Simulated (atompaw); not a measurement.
# Pseudopotential generation for actinium: PAW (atompaw), PBE, scalar-relativistic.

```
Element                 : actinium
Generator               : atompaw 4.2.0.5
Type                    : PAW
Functional              : PBE
Relativity              : scalar-relativistic
Frozen core             : [Xe] 4f14 5d10
Valence charge          : 11
Reference configuration : 5f0 6s2 6p6 6d0 7s0 7p0 (charge +3)
Partial waves           : 6s (bound): rc 2.55 bohr; 7s (bound, empty): rc 2.40 bohr; 6p (bound): rc 2.75 bohr; 7p (bound, empty): rc 2.75 bohr; 6d (bound, empty): rc 2.75 bohr; 6d channel at -1.2 Ry: rc 2.75 bohr; 5f (bound, empty): rc 2.75 bohr; 5f channel at 3.85 Ry: rc 2.15 bohr
Local potential         : bessel scheme, radius 2.30 bohr
Core correction         : smooth core density matched at 2.60 bohr
Augmentation charge     : sinc compensation charge, radius 2.10 bohr; PAW radius 2.75 bohr; waves and projectors: custom polynom gramschmidtortho
```

All-electron outer shells of the reference configuration (PBE, scalar-relativistic, ld1.x):

| shell | level (eV) | outermost node (bohr) | outermost maximum (bohr) |
| --- | --- | --- | --- |
| 5p | -197.08 | 0.43 | 0.75 |
| 5d | -102.03 | 0.45 | 0.86 |
| 6s | -62.18 | 0.83 | 1.45 |
| 6p | -41.24 | 0.95 | 1.73 |
| 5f | -20.94 | 0.47 | 1.24 |
| 6d | -20.92 | 1.16 | 2.37 |
| 7s | -20.40 | 1.85 | 3.28 |
| 7p | -15.08 | 2.25 | 4.00 |

What the tests gave:

| Quantity | Value |
| --- | --- |
| Cutoffs needed | 10 Ry and 18 Ry (the cutoffs (Ry, on a coarse ladder) from which the occupation-weighted sum of valence levels, in a spherical-Bessel basis at the reference potential, stays within 10 and 1 mRy of its value at 400 Ry) The cutoffs count occupied waves only; the empty 5f level needs 15 Ry at the loose tolerance. |
| Ghost test | no extra level below or beside the all-electron valence levels (s, p, d, f tested) (spherical-Bessel basis up to 400 Ry, 20 bohr box) |
| Lowest eigenvalue of the overlap operator | 0.21 (s channel) |
| Overlap eigenvalues printed by atompaw (projector basis) | 0.151, 0.532, 0.655, 1.83, 4.29, 33.3, 35.3, 170 |
| Share of each valence orbital outside the PAW sphere | 6s 2 %, 7s 78 %, 6p 10 %, 7p 89 %, 6d 44 %, 5f 10 % |

Generation and tests took about 15 s on one core of a shared server CPU.
